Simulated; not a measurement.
The niobium ion Nb+, 40 electrons, occupied as [Kr] 4d4.

All-electron calculation, Dirac Kohn-Sham, BLYP, spin-unpolarised, spherical densities, finite nucleus; open shells are shared between the two j in proportion to 2j + 1; Fermi nuclear charge, rms radius 4.324 fm. Program: a radial shooting solver on a logarithmic mesh with Libxc functionals.

Energy parts (eV):
total: -103956.724
kinetic: 107612.467
electron-nucleus: -250778.981
Hartree: 42455.132
exchange-correlation: -3245.342

Orbitals (lengths in bohr, moments of r in powers of bohr; r(max) is where P^2 peaks):
orbital	occ.	eigenvalue (eV)	r(max)
1s1/2	2	-18809.51	0.02349
2s1/2	2	-2635.928	0.1333
2p1/2	2	-2419.914	0.1038
2p3/2	4	-2324.072	0.1076
3s1/2	2	-444.8175	0.3957
3p1/2	2	-363.4927	0.3832
3p3/2	4	-347.9701	0.3924
3d3/2	4	-204.2538	0.3327
3d5/2	6	-201.3641	0.3355
4s1/2	2	-64.7459	1.031
4p1/2	2	-42.3218	1.106
4p3/2	4	-40.2117	1.131
4d3/2	1.6	-9.3700	1.487
4d5/2	2.4	-9.2041	1.502

The highest occupied level is 4d5/2 at -9.204 eV. For comparison, the ionisation energy in NIST's Atomic Spectra Database is 14.320 eV (semi-empirical). In exact Kohn-Sham theory the highest level is minus the ionisation energy, but local and semilocal functionals leave it too shallow, through self-interaction and a potential that decays too fast; potentials with the right tail come closer. Summed over all electrons, <r^2> = 40.32 bohr^2, which gives a Langevin (diamagnetic) susceptibility term of -31.9 x 10^-6 cm^3/mol.

Beside tabulated values, note that spin-unpolarised runs miss the spin-polarisation part of the exchange energy of open shells.

Run time: the calculation behind this took 0.16 s of wall time on one thread (processor not recorded).
